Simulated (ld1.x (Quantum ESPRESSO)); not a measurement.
**Pseudopotential generation for Eu (Z = 63): PAW, PBE, scalar-relativistic.**

Input for ld1.x (Quantum ESPRESSO) 7.5:

```
&input
   title='Eu', zed=63., rel=1, dft='PBE', iswitch=3,
   config='[Xe] 4f7 5d1 6s1 6p0',
   nld=3, rlderiv=4.90, eminld=-5.0, emaxld=5.0, deld=0.02
 /
 &inputp
   pseudotype=3, lpaw=.true., tm=.true., lloc=-1, rcloc=2.10,
   nlcc=.true., new_core_ps=.true., rcore=2.05,
   which_augfun='PSQ', rmatch_augfun_nc=.true.,
   file_pseudopw='Eu.UPF', file_wfcaegen='ae.wfc', file_wfcncgen='nc.wfc', file_beta='beta', file_chi='chi', file_wfcusgen='us.wfc'
 /
6
5S  1  0   2.00   0.00  1.80  2.00  0.0
6S  2  0   1.00   0.00  1.80  2.00  0.0
5P  2  1   6.00   0.00  2.15  2.75  0.0
6P  3  1   0.00   0.00  2.15  2.75  0.0
5D  3  2   1.00   0.00  3.35  4.50  0.0
5D  3  2   0.00   0.60  3.35  4.50  0.0
 &test
   configts(1)='5s2 5p6 5d1 6s1 6p0'
 /
```

Command:

```bash
ld1.x < Eu.in > Eu.out
```

The program printed (shortened: banner, matrices, multipoles, cross overlaps and the repeated all-electron block are left out):

```
[... start of the log left out ...]
     s(5D/5D) =  1.000000  <r> =   3.7759  <r2> =   18.7144  r(max) =   2.2409
     s(6S/6S) =  1.000000  <r> =   4.4082  <r2> =   22.2219  r(max) =   3.6946
     s(6P/6P) =  1.000000  <r> =   6.4676  <r2> =   48.5457  r(max) =   5.1777

     ------------------------ End of All-electron run ------------------------

     --------------------- Generating PAW atomic setup --------------------

      Generating local potential from pseudized AE potential:
      Matching radius rcloc =   2.1000

      Local pseudo, rcloc= 2.079 Estimated cut-off energy=     5.82 Ry

      Computing core charge for nlcc:

       r > 2.05 : true rho core
      Core charge pseudized with two Bessel functions
      Integrated core pseudo-charge :   3.03
      Wfc-us  5S rcutus= 1.978  Estimated cut-off energy=    13.64 Ry
      Wfc-us  6S rcutus= 1.978  Estimated cut-off energy=    26.18 Ry
      Wfc-us  5P rcutus= 2.737  Estimated cut-off energy=    11.48 Ry
      Wfc-us  6P rcutus= 2.737  Estimated cut-off energy=    21.36 Ry
      Wfc-us  5D rcutus= 4.513  Estimated cut-off energy=     5.64 Ry
      Wfc-us  5D rcutus= 4.513  Estimated cut-off energy=     5.05 Ry

     Required augmentation: PSQ   radius:    4.500000

     Q pseudized with Bessel functions
     Expected ecutrho=     106.1993 due to l1=  0   l2=  2

 %%%%%%%%%%%%%%%%%%%%%%%%%%%%%%%%%%%%%%%%%%%%%%%%%%%%%%%%%%%%%%%%%%%%%%%%%%%%%%
     Error in routine new_paw_hamiltonian (1):
     negative rho
 %%%%%%%%%%%%%%%%%%%%%%%%%%%%%%%%%%%%%%%%%%%%%%%%%%%%%%%%%%%%%%%%%%%%%%%%%%%%%%

     stopping ...
```

The run stopped because the spherical valence density built from the smooth waves and the augmentation charge turned negative at some radius.

The run took about 0.25 s on one core of a shared server CPU.
